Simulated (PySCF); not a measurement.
# Calculated properties of `C1=COC(C2=CC=CS2)=C1`

C8H6OS.
Atom-mapped SMILES: `[cH:1]1[cH:2][o:3][c:4](-[c:5]2[cH:6][cH:7][cH:8][s:9]2)[cH:10]1` (hydrogens: H11 on C1; H12 on C2; H13 on C6; H14 on C7; H15 on C8; H16 on C10)

Structural features include: aromatic ring with oxygen and aromatic ring with sulfur.

**GFN2-xTB geometry**

| Property | Result |
| --- | --- |
| Point group of the GFN2-xTB geometry | Cs |
| Rotational constants A, B, C of the GFN2-xTB geometry | 3.420, 0.776, 0.632 GHz |

PBE0/pcSseg-1 ground state and GIAO shieldings, non-relativistic (PySCF):

| Quantity | Value |
| --- | --- |
| Dipole moment | 0.19 D |
| HOMO energy | -5.87 eV |
| LUMO energy | -1.18 eV |
| HOMO–LUMO gap | 4.69 eV |
| Lowest Hirshfeld atomic charge | -0.09 e on C1/C10 |
| Highest Hirshfeld atomic charge | +0.11 e on S9 |
| 13C chemical shifts (computed TMS as zero) by class | 156.3 (C4), 145.9 (C2), 144.5 (C5), 132.1 (C7), 130.9 (C8), 126.0 (C6), 118.7 (C1), 113.1 (C10) ppm |
| 1H chemical shifts (computed TMS as zero) by class | 7.49 (H13), 7.46 (H12), 7.10 (H14), 6.99 (H15), 6.94 (H16), 6.70 (H11) ppm |
| Isotropic shieldings of nuclei other than C and H, by class | 45 (O3), 295 (S9) ppm |
| Mayer bond orders between heavy atoms | C1–C2 1.60, C2–O3 1.09, O3–C4 1.06, C4–C5 1.04, C5–C6 1.51, C6–C7 1.28, C7–C8 1.57, C8–S9 1.15, C4–C10 1.49, C10–C1 1.28, S9–C5 1.16 |

Monoisotopic mass (most abundant isotopes): 150.0139 u.

The rotational constants make it an asymmetric top with κ = (2B − A − C)/(A − C) = -0.90, nearer the prolate limit (−1). In atomic units the dipole is 0.07 e·bohr (1 au = 2.5417 D). With B = h/(8π²I), that is 505.379 GHz u Å² over I, the principal moments of inertia are 147.8, 651.6 and 799.4 u Å² (most abundant isotopes); the inertial defect Ic − Ia − Ib is 0.0 u Å² (zero for a rigid planar frame, negative otherwise).

One conformer (not necessarily the lowest) at the GFN2-xTB geometry, without solvent, vibrations or thermal averaging.

Conformer computed: `[cH:1]1[cH:2][o:3][c:4](-[c:5]2[cH:6][cH:7][cH:8][s:9]2)[cH:10]1`: O3–C4–C5–C6 0°.

Timing: the PBE0/pcSseg-1 NMR shielding run behind this (16 atoms in its input) took 31 s of wall time on one thread (processor not recorded).
